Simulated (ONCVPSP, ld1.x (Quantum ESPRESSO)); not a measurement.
**Hardness and transferability of assorted potentials**

Generated with ld1.x 7.5 (TM, RRKJ, ultrasoft, PAW), atompaw 4.2 or ONCVPSP 4.0.1. The cutoff is in Ry: for ld1.x and atompaw files where the sum of valence levels is converged to 10 mRy in a Bessel basis, for ONCV files where the hardest occupied wave has 1 mHa per electron of residual kinetic energy. The error is the largest all-electron minus pseudo excitation energy over each file’s own test configurations (ionisations up to +4, promotions, holes and added fractions of an electron), all of which were solved. The labels leave out finer settings (local radius, basis sizes, second energies), which also bear on the numbers. Spin-polarised tests are not counted. The rows are a selection from randomly drawn settings: files with unsolved tests, undetermined cutoffs or missed reference levels are left out.

A true bound ghost makes a file unfit for plane-wave use even where its test errors are small: the radial tests pick states by their node count and pass the ghost by.

```csv
element,potential,cutoff (Ry),largest error (meV),bound ghosts
N,"ONCV, PBE, non-relativistic, rc 1.10/1.25/1.05 (spd), local smoothed, core correction yes, reference 2s2 2p3, qcut 6.5/6.3/9.3, projectors 1/2/2",146,+756,none
Ga,"ONCV, PBE, non-relativistic, rc 1.70/2.55/2.45 (spd), local smoothed, core correction no, reference 4s2 4p1, qcut 4.1/3.8/4.2, projectors 1/2/1",14,+56,none
Br,"ONCV, LDA (Perdew-Wang 92), scalar-relativistic, rc 1.20/1.55/1.15 (spd), local smoothed, core correction yes, reference 4s2 4p4, qcut 4.7/4.6/8.6, projectors 3/2/3",135,-122,"s, d"
Mo,"ONCV, PBEsol, scalar-relativistic, rc 1.45/1.70/2.50/2.10 (spdf), local smoothed, core correction no, reference 4s2 4p6 4d4, qcut 6.7/9.5/7.1/5.2, projectors 1/2/1/2",50,+332,none
Rh,"ONCV, PBE, fully relativistic, rc 1.90/1.80/1.55 (spd), local smoothed, core correction yes, reference 4s2 4p6 4d8 5s1, qcut 8.4/6.7/8.6, projectors 2/1/2",53,+11,none
Te,"ONCV, LDA (Perdew-Wang 92), scalar-relativistic, rc 1.75/1.65/1.00 (spd), local smoothed, core correction no, reference 4d10 5s2 5p3.75, qcut 3.3/5.1/8.3, projectors 3/2/2",286,-4.2,"s, p"
Gd,"ONCV, PBE, scalar-relativistic, rc 2.05/2.15/1.25/1.25 (spdf), local f, core correction yes, reference 4d10 4f7 5s2 5p6 5d2 6s1, qcut 7.1/6.5/10.3/14.5, projectors 2/1/2/0",171,-29,"s, p"
Po,"ONCV, PBE, scalar-relativistic, rc 1.95/2.35/1.65 (spd), local smoothed, core correction no, reference 5d10 6s2 6p4, qcut 3.6/3.1/7.8, projectors 2/2/2",50,-26,s
```

(1) Fill in the row for Rh: TM, PBEsol, scalar-relativistic, rc 1.60/1.60/1.25 (spd), local d, core correction yes, reference 4s2 4p6 4d8 5s0 5p0.

## Answers

(1) cutoff 70 Ry, largest error +946 meV, bound ghosts: none.

Run times: 9 timed runs behind this needed 2.2 to 8 s of wall time each (median 4.9 s), on one thread (processor not recorded).
